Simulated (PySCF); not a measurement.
ClO, charge +1, triplet, geometry from GFN2-xTB (a state made from the parent by changing its charge; the spin is typed, not shown lowest).

The PySCF input:
```python
from pyscf import gto, scf, dft

mol = gto.Mole()
mol.atom = '''
    Cl   -0.00000000   -0.00000000   -0.46314092
    O     0.00000000    0.00000000    0.98417445
'''
mol.basis = '6-31g*'
mol.charge = 1
mol.spin = 2
mol.verbose = 3
mol.build()

mf = dft.UKS(mol)
mf.xc = 'camb3lyp'
mf.kernel()
```

Problem. Give the nuclear repulsion energy at the level CAMB3LYP/6-31G* run with PySCF.

Solution. 49.7252 Eh

Problem. What is the computed total energy (CAMB3LYP/6-31G*)?

Solution. -534.8590 Eh

Problem. What number of basis functions does CAMB3LYP/6-31G* give?

Solution. 32

Problem. Give the <S^2> at the level CAMB3LYP/6-31G*.

Solution. 2.008

Problem. Estimate the Mulliken (on the basis functions themselves) charges in atom order that CAMB3LYP/6-31G* returns for this input.

Solution. Cl1 0.98, O2 0.02

Problem. Estimate the HOMO energy that CAMB3LYP/6-31G* returns for this input.

Solution. -20.26 eV

These values belong to the state on which the SCF converged, which isn't shown to be the lowest.
